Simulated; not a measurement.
Consider the isomerisation: `O=CC([SiH3])[SiH3]` → `C=CO[SiH2][SiH3]`.

Calculated with an electronic-structure code (gas phase, PBE0-D4/def2-TZVP geometries, no zero-point term in ΔE). CCSD(T)/CBS adds triple-zeta CCSD(T) − MP2 to the extrapolated MP2 energy (def2 sets, frozen cores). Functionals use def2-TZVPP. Each species was taken in one conformer, which may not be the lowest.

`O=CC([SiH3])[SiH3]`:

Cartesian coordinates in Å:
```
O 2.306 -0.186 -0.192
C 1.381 0.023 -0.935
C -0.047 -0.122 -0.546
Si -0.281 -1.510 0.720
Si -0.664 1.521 0.170
H 1.565 0.361 -1.977
H -0.664 -0.299 -1.435
H 0.135 -1.071 2.074
H 0.494 -2.706 0.308
H -1.729 -1.844 0.752
H 0.134 1.872 1.369
H -2.094 1.362 0.539
H -0.538 2.598 -0.847
```

`C=CO[SiH2][SiH3]`:

Cartesian coordinates in Å:
```
C -1.880 1.938 -0.503
C -0.741 1.473 -0.013
O -0.685 0.425 0.843
Si 0.681 -0.470 1.147
Si 1.133 -1.967 -0.602
H -1.867 2.794 -1.163
H -2.830 1.484 -0.251
H 0.217 1.930 -0.261
H 0.411 -1.184 2.418
H 1.838 0.453 1.328
H 2.357 -2.747 -0.274
H 1.367 -1.222 -1.869
H -0.001 -2.908 -0.799
```

```tsv
level	ΔE (kJ/mol)
CAM-B3LYP-D4	-37.5
ωB97M-V	-24.4
PBE	-34.2
revPBE	-34.1
PBE0	-34.5
RPA@PBE/def2-TZVPP	-21.8
MP2/def2-QZVPP	-21.3
CCSD/CBS(def2)	-35.3
```

Question: What does CCSD(T)/CBS give? (An estimate is asked.)

Answer: The calculation gave: -32.2 kJ/mol. The listed levels differ from it by -5.3, 7.8, -2.0, -1.9, -2.3, 10.4, 10.9, -3.1 kJ/mol.

Largest T1 diagnostic among the species: 0.014.

At CCSD(T), def2-SVP lies +27.3 kJ/mol from the extrapolated value and def2-TZVPP +4.6 kJ/mol. In def2-TZVPP, CCSD(T) changes the Hartree–Fock value by +13.5 kJ/mol (the triples alone add +3.1 kJ/mol) and MP2 changes it by +22.8 kJ/mol. The D4 term adds +7.2 kJ/mol with B3LYP and +3.5 kJ/mol with PBE0; it sums over pairs of atoms, weighted by their polarisabilities, and B3LYP, whose exchange is more repulsive, gets the larger term.

CCSD(T)/CBS has its own doubt, a few kJ/mol and more with outer-core shells, so smaller differences from it don't rank the levels.

B3LYP here is the variant with VWN-RPA as its local correlation; programs differ in this.

Wall-clock times of runs on species here (13 atoms): PBE0-D4/def2-TZVPP single point (2 runs), 3.8 to 3.9 s each; B3LYP-D4/def2-TZVPP single point (2 runs), 6.5 s each; B97M-V/def2-TZVPP single point (2 runs), 12 to 13 s each; wB97M-V/def2-TZVPP single point (2 runs), 14 to 15 s each; PBE0-D4/def2-TZVP relaxation (2 runs), 60 to 73 s each; CCSD(T)/def2-TZVPP single point (2 runs), 3.9 to 4 min each. They ran on 4 threads of Arm Neoverse V1 or Arm Neoverse V2. The hosts were shared, so the times are rough. The program was a development build.
